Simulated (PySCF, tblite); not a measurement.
Isomers of [C7H9F3P]+ (charge +1), one GFN2-xTB conformer each. Single-point energies are computed at PBE0/pcSseg-1 (PySCF, gas phase, no added dispersion term), electronic only.

```json
{"SMILES": "C=C[P@@H+](/C=C/C)C(F)=C(F)F", "GFN2-xTB relative energy (kcal/mol)": "44.2"}
{"SMILES": "CC1=CC(C(F)(F)F)=C[P@@H+]1C", "GFN2-xTB relative energy (kcal/mol)": "0.0"}
{"SMILES": "C[P@@+]1(C(F)=C(F)F)C=CCC1", "GFN2-xTB relative energy (kcal/mol)": "8.3"}
{"SMILES": "CC1=C[PH2+]C(C)=C1C(F)(F)F", "GFN2-xTB relative energy (kcal/mol)": "0.8"}
```

Conformers: `[CH2:1]=[CH:2][P@@H+:3](/[CH:4]=[CH:5]/[CH3:6])[C:7]([F:8])=[C:9]([F:10])[F:11]` (charge +1) with C1–C2–P3–C4 9°, C2–P3–C4–C5 -133°, C2–P3–C7–F8 118°; `[CH3:1][P@@+:2]1([C:3]([F:4])=[C:5]([F:6])[F:7])[CH:8]=[CH:9][CH2:10][CH2:11]1` (charge +1) with C1–P2–C3–F4 4°.

What does PBE0/pcSseg-1 give for the same structures?

```
                      SMILES  PBE0/pcSseg-1 E (Eh)  PBE0/pcSseg-1 (kcal/mol)  GFN2-xTB (kcal/mol)  point group
 CC1=CC(C(F)(F)F)=C[P@@H+]1C            -911.96853                       0.0                  0.0           C1
  CC1=C[PH2+]C(C)=C1C(F)(F)F            -911.95190                      10.4                  0.8           Cs
  C[P@@+]1(C(F)=C(F)F)C=CCC1            -911.94184                      16.7                  8.3           C1
C=C[P@@H+](/C=C/C)C(F)=C(F)F            -911.88317                      53.6                 44.2           C1
```

Both levels put the same isomer lowest; measured from each level's own lowest isomer, the values differ by up to 9.6 kcal/mol (CC1=C[PH2+]C(C)=C1C(F)(F)F: 0.8 against 10.4). 

Which frontier levels and rotational constants go with these structures?

```tsv
SMILES	HOMO (eV, PBE0/pcSseg-1)	LUMO (eV)	A, B, C (MHz)
CC1=CC(C(F)(F)F)=C[P@@H+]1C	-12.09	-7.20	1725, 578.6, 489.7
CC1=C[PH2+]C(C)=C1C(F)(F)F	-12.05	-7.22	1379, 842.4, 582.8
C[P@@+]1(C(F)=C(F)F)C=CCC1	-12.05	-5.44	1320, 851.4, 611.6
C=C[P@@H+](/C=C/C)C(F)=C(F)F	-11.94	-5.80	1073, 617.2, 528.2
```

What happens when harmonic zero-point energies from GFN2-xTB frequencies are added?

```
                      SMILES  ZPE (kcal/mol)  electronic (kcal/mol)  with ZPE (kcal/mol)
 CC1=CC(C(F)(F)F)=C[P@@H+]1C            87.8                    0.0                  0.0
  CC1=C[PH2+]C(C)=C1C(F)(F)F            87.6                   10.4                 10.3
  C[P@@+]1(C(F)=C(F)F)C=CCC1            89.4                   16.7                 18.4
C=C[P@@H+](/C=C/C)C(F)=C(F)F            86.8                   53.6                 52.6
```

The zero-point energies span 2.6 kcal/mol. The order is unchanged.

Wall time of the runs with 20 atoms in the input, where recorded: PBE0/pcSseg-1 NMR shielding in PySCF (4 runs), 60 s to 2.7 min each. They ran on one thread of Arm Neoverse N1 or Arm Neoverse V2 (where recorded). Some hosts were shared with other jobs.
